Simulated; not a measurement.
Reactions of CH$_{7}$BOSSi, SMILES `CB[SiH](O)S`.

Gas-phase electronic energies from the program, PBE0-D4/def2-TZVP geometries. CCSD(T)/CBS is the MP2 limit (def2-TZVPP, def2-QZVPP) plus CCSD(T) − MP2 in def2-TZVPP, frozen cores. This one scheme is used for every species. Elements past krypton have def2 core potentials. For I outer-core shells are correlated without core-valence functions, which leaves a few kJ/mol of doubt a bond. One conformer a species, not always the lowest. Close contacts that the SMILES don't draw, and that count in the energies: S···B 2.13 Å in `CB[SiH](O)S`.

Question: Order these by ΔE at CCSD(T)/CBS, lowest first. (Best estimate.)
A. `CB[SiH](O)S` + H₂ → `CB[SiH2]O` + H₂S
B. `CB[SiH](O)S` + HI → `CBI` + `O[SiH2]S`
C. `CB[SiH](O)S` → `CBO` + `[SiH]S`
D. `CB[SiH](O)S` + H–F → `O[SiH](F)S` + `BC`
E. `CB[SiH](O)S` + HCl → `O[SiH](S)Cl` + `BC`
F. `CB[SiH](O)S` + `CC(O)(F)F` → `C[SiH](O)S` + `CBC(O)(F)F`
G. `CB[SiH](O)S` + NH₃ → `N[SiH](O)S` + `BC`
H. `CB[SiH](O)S` → `O[SiH]` + `CBS`

Answer: D (-1.84 eV), E (-1.36 eV), B (-1.16 eV), G (-0.94 eV), F (-0.36 eV), A (+0.50 eV), C (+0.90 eV), H (+1.31 eV).

Largest T1 diagnostic: 0.016, for `[SiH]S`.

Wall-clock times of runs on species here (2 to 12 atoms): PBE0-D4/def2-TZVPP single point (21 runs), 0.05 to 4.7 s each; PBE0-D4/def2-TZVP vibrational analysis (19 runs), 0.15 s to 2.7 min each. They ran on 2 to 4 threads of various AMD EPYC and Arm Neoverse processors (where recorded). Some hosts were shared, and the program was a development build.
